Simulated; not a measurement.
C2H8O2Si2 can be A, `O[SiH](O)/C=C/[SiH3]`, or B, `O[SiH2]/C=C\[SiH2]O`.

Gas-phase electronic energies from the program, PBE0-D4/def2-TZVP geometries. CCSD(T)/CBS is the MP2 limit (def2-TZVPP, def2-QZVPP) plus CCSD(T) − MP2 in def2-TZVPP, frozen cores. Double bonds are as drawn, so ΔE can hold a change between cis and trans. DFT in def2-TZVPP. Each species was taken in one conformer, which may not be the lowest.

Problem. Which isomer does CCSD(T)/CBS put lower? Give the gap. (An estimate is asked.)

Solution. Computed: A, by 4.2 kcal/mol.

Problem. Give E(B) − E(A) in kcal/mol with ωB97M-V, HF/def2-TZVPP, PBE0-D4, B2PLYP, CCSD/def2-TZVPP, CCSD(T)/def2-TZVPP, MP2/def2-TZVPP. (An estimate is asked.)

Solution. The calculation gave: ωB97M-V 4.0, HF/def2-TZVPP 6.4, PBE0-D4 3.7, B2PLYP 4.3, CCSD/def2-TZVPP 4.6, CCSD(T)/def2-TZVPP 4.2, MP2/def2-TZVPP 4.0. None reverses the order clearly.

Largest T1 diagnostic: 0.012.

The D4 term adds −1.5 kcal/mol with B3LYP and −0.8 kcal/mol with PBE0; it sums over pairs of atoms, weighted by their polarisabilities, and B3LYP, whose exchange is more repulsive, gets the larger term. In def2-TZVPP, CCSD(T) changes the Hartree–Fock value by −2.3 kcal/mol (the triples alone add −0.5 kcal/mol) and MP2 changes it by −2.4 kcal/mol.

B3LYP here is the variant with VWN-RPA as its local correlation; programs differ in this.

Wall times of runs on species here (14 atoms): CCSD(T)/def2-TZVPP single point (2 runs), 16 to 21 s each; MP2/def2-QZVPP single point (2 runs), 18 to 21 s each; PBE0-D4/def2-TZVPP single point (2 runs), 29 to 51 s each; PBE0-D4/def2-TZVP relaxation (2 runs), 77 s to 3 min each. They ran on one NVIDIA H100 GPU, with 2 threads of AMD EPYC 7R13. The hosts and some GPUs were shared, so the times are rough. The program was a development build.
